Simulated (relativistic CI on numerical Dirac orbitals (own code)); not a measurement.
Hyperfine structure of Ac⁶¹⁺, mass number 227

Computed by Dirac-Coulomb-Breit CI, separate exchange-only KLI orbitals for each configuration, model QED, unscaled Slater integrals (own radial code, finite nucleus).

Configuration list (outside the closed core [Ne]): 3s2 3p6 3d10, 3s2 3p6 3d9 4s, 3s2 3p6 3d9 4p, 3s2 3p6 3d9 4d, 3s2 3p5 3d10 4s, 3s2 3p6 3d9 4f, 3s2 3p5 3d10 4p, 3s2 3p6 3d8 4s2, 3s2 3p5 3d10 4d, 3s2 3p6 3d8 4s 4p, 3s 3p6 3d10 4s, 3s2 3p6 3d9 5s, 3s2 3p5 3d10 4f, 3s2 3p6 3d8 4p2, 3s2 3p6 3d8 4s 4d, 3s2 3p6 3d9 5p. Levels of other configurations are missing.

Nuclear spin I = 3/2, μ = 1.1 μN, Q = 1.74 b (tables of Stone and Pyykkö). The electronic factors are computed for point nuclear moments, without core polarisation or the Bohr-Weisskopf and QED corrections.

| Level | E (eV) | A (GHz) | B (GHz) |
| --- | --- | --- | --- |
| 3s2 3p6 3d9 4s 3D_3 | 2492.79 | 649.6 | -269 |
| 3s2 3p6 3d9 4s 1D_2 | 2495.33 | -541.1 | -213 |
| 3s2 3p6 3d9 4p 3P°_2 | 2628.71 | -142.5 | -201 |
| 3s2 3p6 3d9 4s 3D_1 | 2654.49 | -730.1 | -120 |
| 3s2 3p6 3d9 4s 3D_2 | 2655.98 | 1013 | -241 |
| 3s2 3p6 3d9 4p 3F°_2 | 2790.06 | 415 | -228 |
| 3s2 3p6 3d9 4p 3F°_4 | 2902.64 | 70.2 | 225 |
| 3s2 3p6 3d9 4p 1P°_1 | 2906.54 | 18.29 | -24.5 |

Levels with J = 0, under 50 % of one LS term, or S terms without an open s electron are left out. Small factors come from cancelling terms and can be off by tens of per cent or more.

At this charge energies of transitions that change n are usually good to better than 1 %, and those within a shell (Δn = 0) to a few per cent.

Give the hyperfine levels of 3s2 3p6 3d9 4s 3D_3 relative to its centre of gravity.

With K = F(F + 1) − I(I + 1) − J(J + 1), E = AK/2 + B[¾K(K + 1) − I(I + 1)J(J + 1)]/[2I(2I − 1)J(2J − 1)]: F = 3/2: -4059, F = 5/2: -2233, F = 7/2: 134.3, F = 9/2: 2856 GHz.

LS names give the leading component of a level, which can be under half, so a name can repeat, a term be missing and a line seem to break the LS rules.

Timing: the run behind this took 1.5 s (wall time) on one thread (processor not recorded).
